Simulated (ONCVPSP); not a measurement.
Which change was made? (At, ONCV)

- Element: astatine
- Generator: ONCVPSP 4.0.1
- Type: optimised norm-conserving Vanderbilt (ONCV)
- Functional: BLYP
- Relativity: fully relativistic
- Frozen core: [Kr] 4d10 4f14
- Valence charge: 25
- Reference configuration: 5s2 5p6 5d10 6s2 6p4.5 (charge +0.5)
- Partial waves: 5s+6s: rc 1.30 bohr, ncon 3, nbas 7, qcut 9.6 1/bohr, 2 projectors; 5p+6p: rc 1.25 bohr, ncon 4, nbas 7, qcut 11.9 1/bohr, 2 projectors; 5d: rc 1.20 bohr, ncon 5, nbas 8, qcut 8.3 1/bohr, 2 projectors, debl 0.7 Ha
- Local potential: polynomial inside 1.00 bohr (lpopt 3, dvloc0 1 Ha)
- Core correction: none

Open shells are filled in proportion to 2j + 1.

In the d channel the program set the typed energies aside and used -1.539, 0.250 Ha (j = l + 1/2; the other j can differ).

Cutoffs, loose and tight: the cutoffs (Ha) at which the residual kinetic energy of the hardest occupied pseudo-wave falls to 1 and 0.1 mHa per electron. They do not see the model core or the augmentation charge, which bear on the density cutoff. Test errors are all-electron minus pseudo excitation energies from the reference, over the configurations 5s2 5p6 5d10 6s2 6p5; 5s2 5p6 5d10 6s2 6p4; 5s2 5p6 5d10 6s2 6p3; 5s2 5p6 5d9 6s2 6p5; variants that change the core or the reference have their own tests.

The base gives: outcome: generated, projector energies reset by the program; cutoff, loose: 49 Ha; cutoff, tight: 138 Ha; bound ghosts: none; GHOST(+) flags above zero: none; largest test error (meV): +4.9.

After one change the result is: outcome: generated, projector energies reset by the program; cutoff, loose: 42 Ha; cutoff, tight: 129 Ha; bound ghosts: none; GHOST(+) flags above zero: s; largest test error (meV): +5.6. Which change was it?
A. s: qcut 8.1; p: qcut 10.1; d: qcut 7
B. s: qcut 6.2; p: qcut 7.7; d: qcut 5.4
C. s: qcut 11.1; p: qcut 13.8; d: qcut 9.6

A. The others give: s: qcut 11.1; p: qcut 13.8; d: qcut 9.6 → outcome: generated, projector energies reset by the program; cutoff, loose: 61 Ha; cutoff, tight: 131 Ha; bound ghosts: none; GHOST(+) flags above zero: s; largest test error (meV): +4.4 | s: qcut 6.2; p: qcut 7.7; d: qcut 5.4 → outcome: generated, projector energies reset by the program; cutoff, loose: 90 Ha; cutoff, tight: 126 Ha; bound ghosts: none; GHOST(+) flags above zero: none; largest test error (meV): +6.9.

Run times: 4 timed runs behind this took 4.9 to 5 s of wall time each, on one thread (processor not recorded).
